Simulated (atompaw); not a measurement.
## Pseudopotential generation for Ra (Z = 88): PAW (atompaw), PBE, scalar-relativistic.

* Element: radium (Ra)
* Generator: atompaw 4.2.0.5
* Type: PAW
* Functional: PBE
* Relativity: scalar-relativistic
* Frozen core: [Xe] 4f14 5d10
* Valence charge: 10
* Reference configuration: 6s2 6p6 6d0.5 7s1.5 7p0
* Partial waves: 6s (bound): rc 2.25 bohr; 7s (bound): rc 0.95 bohr; 6p (bound): rc 3.00 bohr; 7p (bound, empty): rc 3.00 bohr; 6d (bound): rc 3.00 bohr; 6d channel at 4.75 Ry: rc 3.00 bohr
* Local potential: bessel scheme, radius 2.10 bohr
* Core correction: smooth core density matched at 2.60 bohr
* Augmentation charge: gaussian compensation charge, radius 2.80 bohr; PAW radius 3.00 bohr; waves and projectors: custom rrkj gramschmidtortho

All-electron outer shells of the reference configuration (PBE, scalar-relativistic, ld1.x):

```
shell  level (eV)  outermost node (bohr)  outermost maximum (bohr)
   5p     -159.37                   0.43                      0.77
   5d      -68.95                   0.46                      0.88
   6s      -34.70                   0.86                      1.53
   6p      -16.35                   0.98                      1.84
   7s       -3.19                   2.00                      4.10
   6d       -1.20                   1.22                      3.07
   7p       -0.98                   2.57                      5.89
```

(1) Estimate the cutoffs (Ry, on a coarse ladder) from which the occupation-weighted sum of valence levels, in a spherical-Bessel basis at the reference potential, stays within 10 and 1 mRy of its value at 400 Ry.

(2) Does the potential have ghost states?

(3) Is the overlap operator S = 1 + Σ q|β⟩⟨β| positive definite (Bessel basis up to 400 Ry)?

(4) Which valence shell sets the plane-wave cutoff?

## Answers

(1) 30 Ry and 70 Ry.

(2) Ghost state, extra bound levels that the all-electron valence spectrum of the same l lacks: s at -26.2 eV. A true bound ghost makes a file unfit for plane-wave use.

(3) Yes: its lowest eigenvalue is 0.04 (s channel).

(4) 7s: its level needs 70 Ry to come within 1 mRy, against 10 Ry for 6s.

Run time: the atompaw run behind this needed 13 s of wall time on one thread (processor not recorded).
